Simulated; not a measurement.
The numbers below are computed, except where a source is named.
Pu+, configuration [Xe] 4f14 5d10 5f6 6s1 6p6 7s1 7p1 (not the ground configuration). Code: a radial shooting solver on a logarithmic mesh with Libxc functionals. Model: Dirac Kohn-Sham, BP86, spin-unpolarised, spherical densities, point nucleus; open shells fill j = l - 1/2 first.

Normalised radial functions P(r) = r R(r) (large component), r in bohr:

```
   r/bohr * 5f5/2, o 5f7/2, + 7p1/2 (the largest magnitude, 0.927, reaches the edge; | marks zero, & curves that meet)
0.0007404                             &
  0.00102                             &
 0.001416                             &
 0.001965                             &
 0.002706                             &
 0.003756                             &
 0.005215                             &+
 0.007239                             &+
 0.009969                             &+
  0.01384                             &+
  0.01921                             & +
  0.02646                             & +
  0.03673                             &+
  0.05098                             +&
  0.07021                           + | &
  0.09746                           + |    &
   0.1353                            +|        &
   0.1878                             | +         o*
   0.2587                             |  +         &
   0.3591                            +|     &
   0.4984                     *o +    |
   0.6864        *o                 + |
   0.9529  *o                         |    +
    1.323     &                       |       +
    1.822            o*               |+
    2.529                   +&        |
     3.51             +           &   |
    4.873               +            &|
    6.711                      +      &
    9.316                           + &
    12.93                             &
```

5f5/2: eigenvalue -13.713 eV, 1 radial node at r = 0.416 bohr, <r> = 1.32 bohr, 90 % of the charge inside 2.13 bohr. 5f7/2 (empty): eigenvalue -12.631 eV, 1 radial node at r = 0.422 bohr, <r> = 1.36 bohr, 90 % of the charge inside 2.21 bohr. 7p1/2: eigenvalue -7.316 eV, 5 radial nodes at r = 0.0504, 0.149, 0.345, 0.764, 1.88 bohr, <r> = 4.27 bohr, 90 % of the charge inside 6.13 bohr.

Cost: the run behind this took 0.23 s of wall time on one thread (processor not recorded).
